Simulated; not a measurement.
The numbers below are computed, except where a source is named.
Species: No. Configuration: [Rn] 5f14 7s2 (the NIST ground configuration). Level of theory: Dirac Kohn-Sham, PBEsol, spin-unpolarised, spherical densities, point nucleus (a radial shooting solver on a logarithmic mesh with Libxc functionals).

Normalised radial functions P(r) = r R(r) (large component), r in bohr:

```
   r/bohr * 6p1/2, o 7s1/2 (the largest magnitude, 0.997, reaches the edge; | marks zero, & curves that meet)
 0.002885                             |&
 0.003973                             |o*
 0.005471                             |o*
 0.007595                             |o *
  0.01046                             o   *
   0.0144                             o    *
  0.01984                            o|    *
  0.02732                           o |    *
  0.03792                            o| *
  0.05222                          *  o
  0.07192                      *      | o
  0.09904                       *     | o
   0.1364                             o*
   0.1893                          o  |         *
   0.2607                           o |     *
   0.3591                    *        |  o
   0.4945               *             |   o
    0.681                           o | *
   0.9378                      o      |                     *
    1.302                          o  |                          *
    1.793                             |      o          *
    2.469                             |      *      o
      3.4                             | *            o
    4.682                             *          o
      6.5                             *    o
    8.951                             * o
    12.33                             &
```

6p1/2: eigenvalue -38.709 eV, 4 radial nodes at r = 0.0434, 0.130, 0.300, 0.662 bohr, <r> = 1.35 bohr, 90 % of the charge inside 1.95 bohr. 7s1/2: eigenvalue -4.179 eV, 6 radial nodes at r = 0.0125, 0.0532, 0.138, 0.299, 0.623, 1.45 bohr, <r> = 3.74 bohr, 90 % of the charge inside 5.57 bohr.

The run behind this took 0.32 s of wall time on one thread (processor not recorded).
